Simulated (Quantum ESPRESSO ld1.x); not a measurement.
Problem. Coulomb parameter of the 3d shell of neutral copper in the model configuration [Ar] 3d9.5 4s1.5, as a second difference U = [E(n + 0.5) + E(n - 0.5) - 2 E(n)] / (0.5)^2 with all orbitals relaxed. "Bare": the charge of the atom changes with n. "Screened": the 4s shell takes up the change at fixed total charge, which measures U(3d,3d) + U(4s,4s) - 2 U(3d,4s). Method: scalar-relativistic Kohn-Sham, revPBE, spin-unpolarised, spherical densities, point nucleus; computed with ld1.x of Quantum ESPRESSO 7.5. Estimate both.

Solution. U(bare) = 12.531 eV, U(screened by 4s) = 3.274 eV, against the Slater integral F0(3d,3d) = 26.014 eV with frozen orbitals. The step up makes a negative ion, whose loosely bound charge lowers the bare value.

Timing: 5 timed runs behind this took 0.58 to 0.67 s of wall time each (median 0.63 s), on one thread (processor not recorded).
